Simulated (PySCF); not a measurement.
GaClBr2, SMILES [Cl][Ga]([Br])[Br]. Heavy atoms are numbered as in [Ga:1]([Cl:2])([Br:3])[Br:4].

Geometry optimised at PBE0-D3(BJ)/def2-SVP. The structure was generated by enumeration; whether it is a known compound was not checked.

Calculation: PBE/def2-TZVP (PySCF).

ESP charges are fitted to the potential on shells at 1.4 to 2.0 van der Waals radii. Atomic charges (e), one atom of each kind:

```csv
atom,meta-Löwdin,ESP fit,IAO,Mulliken,Löwdin
Ga1,0.57,0.38,___,0.53,-0.73
Cl2,-0.22,-0.15,___,-0.19,0.24
Br3,-0.17,-0.12,___,-0.17,0.24
```

Q: Fill in the missing entries. (The exact figures need the calculation; the answer reports its results.)

A: 
- Ga1, IAO: 0.59
- Cl2, IAO: -0.25
- Br3, IAO: -0.17
